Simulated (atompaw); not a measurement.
Scattering properties, PAW (atompaw) potential for phosphorus (P)

```json
{"Element": "P (Z = 15)", "Generator": "atompaw 4.2.0.5", "Type": "PAW", "Functional": "PBE", "Relativity": "scalar-relativistic", "Frozen core": "[Ne]", "Valence charge": "5", "Reference configuration": "3s2 3p2.75 (charge +0.25)", "Partial waves": "3s (bound): rc 1.90 bohr; 3s channel at 1.9 Ry: rc 1.90 bohr; 3p (bound): rc 1.55 bohr; 3p channel at -0.2 Ry: rc 1.55 bohr", "Local potential": "troulliermartins scheme with l = 2 at -0.5 Ry, radius 1.50 bohr", "Core correction": "smooth core density matched at 1.80 bohr", "Augmentation charge": "gaussian compensation charge, radius 1.85 bohr; PAW radius 1.90 bohr; waves and projectors: custom rrkj vanderbiltortho"}
```

The phase is arctan(r·u′/u) with u = r·R(r), unwrapped; energies in Ry, scanned from -3 to 5 Ry. A pole is an energy at which the radial function vanishes at the test radius. The pseudo phase is shifted by a multiple of π to meet the all-electron one at the reference energy, and phase errors are pseudo minus all-electron; the curves can meet again beyond the range given. Levels narrower than the energy grid can be missing from the lists of poles.

```
channel  radius (bohr)  reference energy (Ry)  poles, all-electron  poles, pseudo  unbroken range about the reference energy with phases within 0.05 rad  phase error 1 Ry above the reference energy (rad)
      s           1.90                  -1.19                 1.51           1.51                                                              below 4.6                                             -0.000
      p           1.90                  -0.55                 2.58           2.56                                                        the whole range                                             -0.000
```

Phases in the p channel:

| E (Ry) | all-electron | pseudo |
| --- | --- | --- |
| -3.00 | 1.169 | 1.169 |
| -2.76 | 1.140 | 1.140 |
| -2.52 | 1.106 | 1.106 |
| -2.28 | 1.063 | 1.063 |
| -2.04 | 1.009 | 1.009 |
| -1.80 | 0.940 | 0.940 |
| -1.56 | 0.846 | 0.846 |
| -1.32 | 0.717 | 0.716 |
| -1.08 | 0.532 | 0.532 |
| -0.84 | 0.273 | 0.273 |
| -0.60 | -0.064 | -0.064 |
| -0.36 | -0.423 | -0.423 |
| -0.12 | -0.727 | -0.727 |
| 0.12 | -0.949 | -0.949 |
| 0.36 | -1.106 | -1.106 |
| 0.60 | -1.218 | -1.218 |
| 0.84 | -1.300 | -1.300 |
| 1.08 | -1.363 | -1.363 |
| 1.32 | -1.413 | -1.413 |
| 1.56 | -1.454 | -1.454 |
| 1.80 | -1.488 | -1.488 |
| 2.04 | -1.517 | -1.518 |
| 2.28 | -1.542 | -1.544 |
| 2.52 | -1.565 | -1.567 |
| 2.76 | -1.586 | -1.588 |
| 3.00 | -1.605 | -1.608 |
| 3.24 | -1.624 | -1.627 |
| 3.48 | -1.641 | -1.646 |
| 3.72 | -1.658 | -1.665 |
| 3.96 | -1.675 | -1.684 |
| 4.20 | -1.692 | -1.704 |
| 4.44 | -1.710 | -1.725 |
| 4.68 | -1.728 | -1.749 |
| 4.92 | -1.748 | -1.776 |

Timing: the atompaw run behind this took 0.71 s of wall time on one thread (processor not recorded).
